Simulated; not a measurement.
Results of a calculation; reference values are marked as such.
Lr2+, configuration [Rn] 5f14 7s1.

Level of theory: Dirac Kohn-Sham, exchange-only B88, spin-unpolarised, spherical densities, point nucleus (a radial shooting solver on a logarithmic mesh with Libxc functionals).

Energy parts (hartree):
| part | energy |
|---|---|
| total | -37780.6767 |
| kinetic | 50257.4888 |
| electron-nucleus | -101218.5042 |
| Hartree | 13771.2194 |
| exchange | -590.8807 |

Orbitals (lengths in bohr, moments of r in powers of bohr):
orbital,occ.,eigenvalue (hartree),<r>,<r^4>
1s1/2,2,-5654.796,0.01138,1.034e-07
2s1/2,2,-1105.076,0.04689,0.00001316
2p1/2,2,-1068.391,0.03730,7.256e-06
2p3/2,4,-816.7369,0.04918,0.00001720
3s1/2,2,-288.8851,0.1231,0.0004695
3p1/2,2,-272.4080,0.1149,0.0003903
3p3/2,4,-212.7162,0.1361,0.0007289
3d3/2,4,-188.2269,0.1165,0.0004475
3d5/2,6,-177.0734,0.1225,0.0005294
4s1/2,2,-78.60337,0.2651,0.009050
4p1/2,2,-70.98133,0.2619,0.008976
4p3/2,4,-54.56223,0.3018,0.01553
4d3/2,4,-42.97001,0.2947,0.01528
4d5/2,6,-40.11871,0.3059,0.01759
4f5/2,6,-24.84224,0.2873,0.01576
4f7/2,8,-24.03637,0.2926,0.01683
5s1/2,2,-18.80835,0.5349,0.1431
5p1/2,2,-15.62258,0.5497,0.1637
5p3/2,4,-11.25664,0.6330,0.2881
5d3/2,4,-6.70823,0.6869,0.4303
5d5/2,6,-6.07162,0.7148,0.5064
5f5/2,6,-1.02951,0.9749,2.779
5f7/2,8,-0.93195,1.009,3.314
6s1/2,2,-3.15037,1.173,3.418
6p1/2,2,-2.18499,1.300,5.419
6p3/2,4,-1.50317,1.579,12.01
7s1/2,1,-0.64671,3.018,150.6

The highest occupied level is 7s1/2 at -17.598 eV. For comparison, the ionisation energy in NIST's Atomic Spectra Database is 21.80 eV (theoretical). In exact Kohn-Sham theory the highest level is minus the ionisation energy, but local and semilocal functionals leave it too shallow, through self-interaction and a potential that decays too fast; potentials with the right tail come closer.

Beside tabulated values, note that spin-unpolarised runs miss the spin-polarisation part of the exchange energy of open shells.

Time and hardware: the calculation behind this took 0.26 s of wall time on one thread (processor not recorded).
